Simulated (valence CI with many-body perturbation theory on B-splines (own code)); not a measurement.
**Rf⁵³⁺: calculated level list**

Calculated by relativistic CI+MBPT: five valence electrons over a frozen Dirac-Fock core [Kr] 4d10, radial functions for each j: 7 s, 7 p, 7 d, 7 f, 4 g, 2 h, with the one-electron correlation potential Σ1 (screened to all orders), the two-electron term Σ2, the three-electron term Σ3, Breit, model QED; selected single and double excitations, second order for the rest, scaled by the run's own slope (own B-spline code, finite nucleus).

The last digits are not significant, and no measured levels were compared; by estimate large intervals hold to a few tenths of a per cent, small ones and those within an open d or f shell to about a per cent. Among the levels kept, up to 910 cm⁻¹ of a level comes from second order outside the variational space, and about a tenth of that is noise between levels of different J, which matters for small intervals. Only levels of the ground parity were solved; by the run's estimate the other parity begins above the list, which can be wrong where configurations are misplaced. The start configuration was taken from a lighter ion of the sequence.

Levels 1 to 45 of 193, with energies above the lowest level, (4f5/2^5) J=5/2. "Leading %" is the weight of the configuration and term that name the level; weights of strongly mixed levels are sums over their largest components and can fall short. In the jj column 3d3/2^4 stands for four electrons in 3d with j = 3/2. Lifetimes count E1, E2, E3, M1 and M2 decay at the calculated energies, and are blank where another channel may lead or the interval is too uncertain; long ones can be off by a factor of two.

```tsv
No.	Configuration	Term	J	E (eV)	Leading %	Lifetime	g	Leading jj
1	4f5	4G°	5/2	0.000	34		0.763	4f5/2^5 (97 %)
2	4f5	4G°	7/2	23.704	39	3.78 μs	0.978	4f5/2^4 4f7/2 (97 %)
3	4f5	6H°	5/2	25.299	31	4.39 μs	0.907	4f5/2^4 4f7/2 (95 %)
4	4f5	4F°	3/2	26.284	38	7.21 μs	0.833	4f5/2^4 4f7/2 (98 %)
5	4f5	4D°	1/2	28.516	36	3.49 ms	-0.036	4f5/2^4 4f7/2 (95 %)
6	4f5	2L°	15/2	29.362	29		0.987	4f5/2^4 4f7/2 (98 %)
7	4f5	2H°	9/2	30.394	23	290 μs	1.000	4f5/2^4 4f7/2 (93 %)
8	4f5	4I°	11/2	32.000	20	28.9 ms	0.995	4f5/2^4 4f7/2 (95 %)
9	4f5	2K°	13/2	32.738	23	5.59 ms	0.987	4f5/2^4 4f7/2 (94 %)
10	4f5	2G°	7/2	34.655	19	55.6 μs	1.055	4f5/2^4 4f7/2 (87 %)
11	4f5	2G°	9/2	37.646	17	228 μs	1.062	4f5/2^4 4f7/2 (88 %)
12	4f5	2D°	5/2	39.861	18	28.5 μs	1.227	4f5/2^4 4f7/2 (91 %)
13	4f5	2H°	11/2	41.314	24	408 μs	1.088	4f5/2^4 4f7/2 (88 %)
14	4f5	4P°	3/2	42.512	26	161 μs	1.474	4f5/2^4 4f7/2 (95 %)
15	4f5	6H°	9/2	51.423	38	2.02 μs	1.036	4f5/2^3 4f7/2^2 (93 %)
16	4f5	6F°	5/2	52.648	34	1.85 μs	0.914	4f5/2^3 4f7/2^2 (96 %)
17	4f5	4M°	15/2	53.716	35	4.26 μs	1.052	4f5/2^3 4f7/2^2 (98 %)
18	4f5	4D°	7/2	54.138	19	4.40 μs	1.165	4f5/2^3 4f7/2^2 (50 %)
19	4f5	4F°	3/2	54.192	46	2.83 μs	0.767	4f5/2^3 4f7/2^2 (97 %)
20	4f5	6H°	11/2	54.317	40		1.043	4f5/2^3 4f7/2^2 (90 %)
21	4f5	2F°	7/2	54.326	17	5.00 μs	1.137	4f5/2^3 4f7/2^2 (52 %)
22	4f5	2P°	1/2	54.717	49	2.75 μs	0.187	4f5/2^3 4f7/2^2 (94 %)
23	4f5	4L°	13/2	55.202	31	4.71 μs	1.045	4f5/2^3 4f7/2^2 (93 %)
24	4f5	4M°	17/2	55.812	52	5.86 μs	1.016	4f5/2^3 4f7/2^2 (99 %)
25	4f5	4F°	5/2	57.459	18	3.04 μs	1.157	4f5/2^3 4f7/2^2 (89 %)
26	4f5	4G°	7/2	58.104	37	5.34 μs	0.981	4f5/2^3 4f7/2^2 (93 %)
27	4f5	6F°	9/2	58.616	28	5.03 μs	1.079	4f5/2^3 4f7/2^2 (88 %)
28	4f5	4L°	15/2	59.427	48	8.82 μs	1.002	4f5/2^3 4f7/2^2 (97 %)
29	4f5	2N°	19/2	59.732	37	2.35 ms	1.024	4f5/2^3 4f7/2^2 (96 %)
30	4f5	2N°	21/2	59.822	47	324 s	1.026	4f5/2^3 4f7/2^2 (99 %)
31	4f5	4P°	3/2	59.895	38	6.07 μs	1.581	4f5/2^3 4f7/2^2 (95 %)
32	4f5	4H°	9/2	59.930	34	7.42 μs	1.034	4f5/2^3 4f7/2^2 (94 %)
33	4f5	2M°	17/2	60.607	52	4.85 ms	0.996	4f5/2^3 4f7/2^2 (98 %)
34	4f5	2H°	11/2	60.690	24		1.009	4f5/2^3 4f7/2^2 (95 %)
35	4f5	4K°	13/2	60.831	33	8.08 μs	1.000	4f5/2^3 4f7/2^2 (97 %)
36	4f5	2K°	13/2	61.538	32	11.8 μs	1.011	4f5/2^3 4f7/2^2 (97 %)
37	4f5	6F°	11/2	62.688	26		1.121	4f5/2^3 4f7/2^2 (83 %)
38	4f5	4I°	9/2	62.695	22	4.67 μs	1.046	4f5/2^3 4f7/2^2 (96 %)
39	4f5	4G°	5/2	63.221	38	9.25 μs	0.846	4f5/2^3 4f7/2^2 (94 %)
40	4f5	2K°	15/2	64.663	40	19.7 μs	1.063	4f5/2^3 4f7/2^2 (97 %)
41	4f5	2F°	7/2	64.951	24	6.52 μs	1.129	4f5/2^3 4f7/2^2 (91 %)
42	4f5	4G°	5/2	65.609	41	3.26 μs	1.075	4f5/2^3 4f7/2^2 (95 %)
43	4f5	2H°	11/2	66.149	35		0.985	4f5/2^3 4f7/2^2 (95 %)
44	4f5	2D°	3/2	66.971	29	6.55 μs	1.240	4f5/2^3 4f7/2^2 (97 %)
45	4f5	4H°	7/2	66.988	34	12.7 μs	0.884	4f5/2^3 4f7/2^2 (95 %)
```

Where two levels of one J and parity lie close, their mixing, g and order are uncertain.

The ionisation energy to 4f4 3H_4 of the next ion comes out as 3049.4 eV. All 193 levels together are meant to be complete up to 152.837 eV.

The run behind this took 5.7 min of wall time on one thread of Intel Xeon at 2.3 GHz. The host was shared with other jobs, which can slow a run.
